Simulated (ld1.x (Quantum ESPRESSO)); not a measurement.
molybdenum (Mo): PAW pseudisation with BLYP, scalar-relativistic reference atom.

* Element: Mo
* Generator: ld1.x (Quantum ESPRESSO) 7.5
* Type: PAW
* Functional: BLYP
* Relativity: scalar-relativistic
* Frozen core: [Ar] 3d10 4s2
* Valence charge: 12
* Reference configuration: 4p6 4d5 5s1 5p0
* Partial waves: 5s (bound): rcut 2.80, rcutus 3.45 bohr; 5s channel at 2.2 Ry: rcut 2.80, rcutus 3.45 bohr; 4p (bound): rcut 2.40, rcutus 2.55 bohr; 5p (bound, empty): rcut 2.40, rcutus 2.55 bohr; 4d (bound): rcut 2.00, rcutus 2.10 bohr; 4d channel at 0.35 Ry: rcut 2.00, rcutus 2.10 bohr
* Local potential: all-electron potential smoothed inside 1.90 bohr (lloc = -1)
* Core correction: a·sin(br)/r model core, default radius (ld1.x builds one for every PAW set, though the input has nlcc=.false.)
* Augmentation charge: BESSEL, radius 2.20 bohr

All-electron outer shells of the reference configuration (BLYP, scalar-relativistic, ld1.x):

```json
{"shell": "3d", "level (eV)": "-220.93", "outermost node (bohr)": "–", "outermost maximum (bohr)": "0.32"}
{"shell": "4s", "level (eV)": "-64.24", "outermost node (bohr)": "0.51", "outermost maximum (bohr)": "0.99"}
{"shell": "4p", "level (eV)": "-38.35", "outermost node (bohr)": "0.52", "outermost maximum (bohr)": "1.06"}
{"shell": "5s", "level (eV)": "-4.05", "outermost node (bohr)": "1.34", "outermost maximum (bohr)": "2.93"}
{"shell": "4d", "level (eV)": "-3.63", "outermost node (bohr)": "0.53", "outermost maximum (bohr)": "1.38"}
{"shell": "5p", "level (eV)": "-1.01", "outermost node (bohr)": "1.54", "outermost maximum (bohr)": "4.16"}
```

(1) What does a ghost test show?

(2) Is the overlap operator S = 1 + Σ q|β⟩⟨β| positive definite (Bessel basis up to 400 Ry)?

Answers

(1) Ghost state, extra bound levels that the all-electron valence spectrum of the same l lacks: s at -88.3 eV (p not tested). A true bound ghost makes a file unfit for plane-wave use.

(2) No: its lowest eigenvalue is -2.985, in the p channel, so the generalised eigenproblem breaks down once the basis is large enough.

Its largest configuration-test error is -62 meV (4p6 4d4 5s0 5p0). 1 of 7 tests not solved or not reliable. Not counted: 4p6 4d3 5s0 5p0 (solver errors, printed error -716 eV).

Its overlap operator is not positive definite in a basis up to 400 Ry (lowest eigenvalue p -2.98), so the file is unfit for use: the generalised eigenproblem breaks down once the basis is large enough, and its test numbers describe a broken file.

Timing: the calculation behind this took 3 s of wall time on one thread (processor not recorded).
